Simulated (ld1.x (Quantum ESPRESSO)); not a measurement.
# platinum: excitation energies, all-electron against PAW

ld1.x (Quantum ESPRESSO) 7.5 input, shortened:

```
&input
   title='Pt', zed=78., rel=1, dft='PBE', iswitch=3,
   config='[Xe] 4f14 5d9 6s0.75 6p0.25'
 /
 &inputp
   pseudotype=3, lpaw=.true., tm=.true., lloc=-1, rcloc=1.40,
   nlcc=.true., new_core_ps=.true.,
   which_augfun='PSQ', rmatch_augfun_nc=.true.
 /
6
6S  1  0   0.75   0.00  2.20  2.75  0.0
6S  1  0   0.00   1.10  2.20  2.75  0.0
6P  2  1   0.25   0.00  2.65  2.95  0.0
6P  2  1   0.00   1.00  2.65  2.95  0.0
5D  3  2   9.00   0.00  1.05  1.45  0.0
5D  3  2   0.00   2.20  1.05  1.45  0.0
 &test
   configts(1)='5d9 6s0.75 6p0.25'
 /
```

Energies are relative to the spin-unpolarised reference configuration 5d9 6s0.75 6p0.25; without spin polarisation the order of configurations can differ from experiment.

Its overlap operator is not positive definite in a basis up to 400 Ry (lowest eigenvalue s -0.03), so the file is unfit for use: the generalised eigenproblem breaks down once the basis is large enough, and its test numbers describe a broken file.

```csv
valence configuration,charge,ΔE all-electron (eV),error AE − PS (meV)
5d9 6s1 6p0,0,-1.214,+0.5
5d9 6s0 6p0,+1,7.980,-4.7
5d8 6s0 6p0,+2,27.946,-39
5d8 6s1 6p0,+1,9.953,-21
5d8 6s2 6p0,0,-0.209,-18
5d10 6s0 6p0,0,-1.231,-18
5d9.5 6s0.5 6p0,0,-1.336,-5.6
```

Levels in the configuration 5d10 6s0 6p0:

| level | all-electron (eV) | pseudo (eV) |
| --- | --- | --- |
| 5d | -4.461 | -4.448 |

Note: ghost state, extra bound levels that the all-electron valence spectrum of the same l lacks: p at -92.2 eV (s not tested). A true bound ghost makes a file unfit for plane-wave use.

Timing: the calculation behind this took 2 s of wall time on one thread (processor not recorded).
